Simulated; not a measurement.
Results of a calculation; reference values are marked as such.
Species: the californium ion Cf+. Configuration: [Rn] 5f10 7s1.

Code: a radial shooting solver on a logarithmic mesh with Libxc functionals. Model: Dirac Kohn-Sham, PBE, spin-unpolarised, spherical densities, finite nucleus; open shells are shared between the two j in proportion to 2j + 1; Fermi nuclear charge, rms radius 5.84 fm.

Energy parts (eV):
| part | energy |
|---|---|
| total | -900024.98 |
| kinetic | 1142364.77 |
| electron-nucleus | -2359868.93 |
| Hartree | 332149.43 |
| exchange-correlation | -14670.25 |

Orbitals (lengths in bohr, moments of r in powers of bohr; <r^-3> diverges for s and p1/2; r(90%) holds 90 % of the orbital's charge):
[
 {"orbital": "1s1/2", "occ.": "2", "eigenvalue (eV)": "-135113.4", "<r^4>": "1.392e-07", "<1/r>": "137.7", "<r^-3>": "-", "r(90%)": "0.0231"},
 {"orbital": "2s1/2", "occ.": "2", "eigenvalue (eV)": "-25865.01", "<r^4>": "0.00001824", "<1/r>": "35.37", "<r^-3>": "-", "r(90%)": "0.0814"},
 {"orbital": "2p1/2", "occ.": "2", "eigenvalue (eV)": "-25031.83", "<r^4>": "0.00001018", "<1/r>": "35.41", "<r^-3>": "-", "r(90%)": "0.0700"},
 {"orbital": "2p3/2", "occ.": "4", "eigenvalue (eV)": "-19766.03", "<r^4>": "0.00002157", "<1/r>": "24.53", "<r^-3>": "44570", "r(90%)": "0.0848"},
 {"orbital": "3s1/2", "occ.": "2", "eigenvalue (eV)": "-6663.119", "<r^4>": "0.0006474", "<1/r>": "12.77", "<r^-3>": "-", "r(90%)": "0.198"},
 {"orbital": "3p1/2", "occ.": "2", "eigenvalue (eV)": "-6274.515", "<r^4>": "0.0005408", "<1/r>": "12.70", "<r^-3>": "-", "r(90%)": "0.190"},
 {"orbital": "3p3/2", "occ.": "4", "eigenvalue (eV)": "-5041.210", "<r^4>": "0.0009324", "<1/r>": "9.809", "<r^-3>": "11370", "r(90%)": "0.217"},
 {"orbital": "3d3/2", "occ.": "4", "eigenvalue (eV)": "-4426.026", "<r^4>": "0.0005801", "<1/r>": "9.713", "<r^-3>": "2037", "r(90%)": "0.193"},
 {"orbital": "3d5/2", "occ.": "6", "eigenvalue (eV)": "-4185.399", "<r^4>": "0.0006749", "<1/r>": "9.171", "<r^-3>": "1506", "r(90%)": "0.201"},
 {"orbital": "4s1/2", "occ.": "2", "eigenvalue (eV)": "-1762.505", "<r^4>": "0.01272", "<1/r>": "5.481", "<r^-3>": "-", "r(90%)": "0.414"},
 {"orbital": "4p1/2", "occ.": "2", "eigenvalue (eV)": "-1582.253", "<r^4>": "0.01271", "<1/r>": "5.376", "<r^-3>": "-", "r(90%)": "0.414"},
 {"orbital": "4p3/2", "occ.": "4", "eigenvalue (eV)": "-1250.589", "<r^4>": "0.02064", "<1/r>": "4.387", "<r^-3>": "3108", "r(90%)": "0.467"},
 {"orbital": "4d3/2", "occ.": "4", "eigenvalue (eV)": "-964.5467", "<r^4>": "0.02086", "<1/r>": "4.213", "<r^-3>": "529.7", "r(90%)": "0.471"},
 {"orbital": "4d5/2", "occ.": "6", "eigenvalue (eV)": "-905.0107", "<r^4>": "0.02373", "<1/r>": "4.022", "<r^-3>": "380.3", "r(90%)": "0.486"},
 {"orbital": "4f5/2", "occ.": "6", "eigenvalue (eV)": "-528.1805", "<r^4>": "0.02274", "<1/r>": "3.778", "<r^-3>": "97.59", "r(90%)": "0.482"},
 {"orbital": "4f7/2", "occ.": "8", "eigenvalue (eV)": "-511.8646", "<r^4>": "0.02418", "<1/r>": "3.707", "<r^-3>": "90.52", "r(90%)": "0.489"},
 {"orbital": "5s1/2", "occ.": "2", "eigenvalue (eV)": "-405.7928", "<r^4>": "0.2122", "<1/r>": "2.477", "<r^-3>": "-", "r(90%)": "0.832"},
 {"orbital": "5p1/2", "occ.": "2", "eigenvalue (eV)": "-332.2005", "<r^4>": "0.2469", "<1/r>": "2.367", "<r^-3>": "-", "r(90%)": "0.866"},
 {"orbital": "5p3/2", "occ.": "4", "eigenvalue (eV)": "-247.9717", "<r^4>": "0.4063", "<1/r>": "1.990", "<r^-3>": "784.6", "r(90%)": "0.980"},
 {"orbital": "5d3/2", "occ.": "4", "eigenvalue (eV)": "-139.9369", "<r^4>": "0.6415", "<1/r>": "1.770", "<r^-3>": "113.7", "r(90%)": "1.10"},
 {"orbital": "5d5/2", "occ.": "6", "eigenvalue (eV)": "-127.4184", "<r^4>": "0.7437", "<1/r>": "1.694", "<r^-3>": "80.13", "r(90%)": "1.14"},
 {"orbital": "6s1/2", "occ.": "2", "eigenvalue (eV)": "-62.4091", "<r^4>": "5.284", "<1/r>": "1.029", "<r^-3>": "-", "r(90%)": "1.86"},
 {"orbital": "6p1/2", "occ.": "2", "eigenvalue (eV)": "-40.7852", "<r^4>": "8.705", "<1/r>": "0.9097", "<r^-3>": "-", "r(90%)": "2.11"},
 {"orbital": "6p3/2", "occ.": "4", "eigenvalue (eV)": "-27.8733", "<r^4>": "17.85", "<1/r>": "0.7432", "<r^-3>": "110.9", "r(90%)": "2.53"},
 {"orbital": "5f5/2", "occ.": "4.28571", "eigenvalue (eV)": "-11.4711", "<r^4>": "7.083", "<1/r>": "1.154", "<r^-3>": "10.28", "r(90%)": "1.90"},
 {"orbital": "5f7/2", "occ.": "5.71429", "eigenvalue (eV)": "-9.8519", "<r^4>": "8.971", "<1/r>": "1.114", "<r^-3>": "9.138", "r(90%)": "2.00"},
 {"orbital": "7s1/2", "occ.": "1", "eigenvalue (eV)": "-9.3472", "<r^4>": "315.4", "<1/r>": "0.3488", "<r^-3>": "-", "r(90%)": "5.21"},
 {"orbital": "6d3/2", "occ.": "0", "eigenvalue (eV)": "-6.8415", "<r^4>": "195.3", "<1/r>": "0.4411", "<r^-3>": "5.737", "r(90%)": "4.62"},
 {"orbital": "6d5/2", "occ.": "0", "eigenvalue (eV)": "-6.2481", "<r^4>": "255.5", "<1/r>": "0.4100", "<r^-3>": "3.643", "r(90%)": "4.95"},
 {"orbital": "7p1/2", "occ.": "0", "eigenvalue (eV)": "-5.9351", "<r^4>": "785.4", "<1/r>": "0.2759", "<r^-3>": "-", "r(90%)": "6.57"},
 {"orbital": "7p3/2", "occ.": "0", "eigenvalue (eV)": "-4.8958", "<r^4>": "1366", "<1/r>": "0.2372", "<r^-3>": "9.570", "r(90%)": "7.53"}
]

The highest occupied level is 7s1/2 at -9.347 eV. Summed over all electrons, <r^2> = 69.49 bohr^2, which gives a Langevin (diamagnetic) susceptibility term of -55 x 10^-6 cm^3/mol.

Run time: the calculation behind this took 0.18 s (wall time) on one thread (processor not recorded).
